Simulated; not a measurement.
Computed with an electronic-structure code on PBE0-D4/def2-TZVP structures; ΔE is electronic, products minus reactants. CBS: MP2 limit from def2 TZ/QZ plus the TZ coupled-cluster correction, frozen cores. This one scheme is used for every species. DFT in def2-TZVPP. For Ge outer-core shells are correlated without core-valence functions, which leaves a few kJ/mol of doubt a bond. Scalar relativity is left out up to krypton. One conformer a species, not always the lowest.

`C#CBN` + `[BH2][GeH2][O]C` → `[BH2][GeH2][BH]N` + `C#COC`  (formal exchange of groups at a B–C bond)

Is it downhill or uphill in electronic energy at CCSD(T)/CBS, and by how much? (An estimate is asked.)

The program gave: Uphill: ΔE = +37.3 kcal/mol.

What do these levels give: PBE0-D4, MP2/def2-TZVPP, HF/def2-QZVPP, MP2/def2-QZVPP, MP2/CBS(def2), CCSD/CBS(def2)? (Best estimate.)

Computed: PBE0-D4 32.7, MP2/def2-TZVPP 38.8, HF/def2-QZVPP 41.5, MP2/def2-QZVPP 38.9, MP2/CBS(def2) 38.8, CCSD/CBS(def2) 37.8 kcal/mol.

Largest T1 diagnostic among the species: 0.014.

From PBE to PBE0 (25 % exact exchange), in def2-TZVPP and without D4, ΔE moves by +1.3 kcal/mol. In def2-TZVPP, CCSD(T) changes the Hartree–Fock value by −3.7 kcal/mol (the triples alone add −0.5 kcal/mol) and MP2 changes it by −2.3 kcal/mol.

Wall times of runs on species here (8 to 11 atoms): PBE0-D4/def2-TZVPP single point (4 runs), 2 to 3.8 s each; CCSD(T)/def2-TZVPP single point (4 runs), 37 s to 2.8 min each. They ran on 2 to 4 threads of Arm Neoverse V1 (where recorded). Some hosts were shared, so the times are rough. The program was a development build.
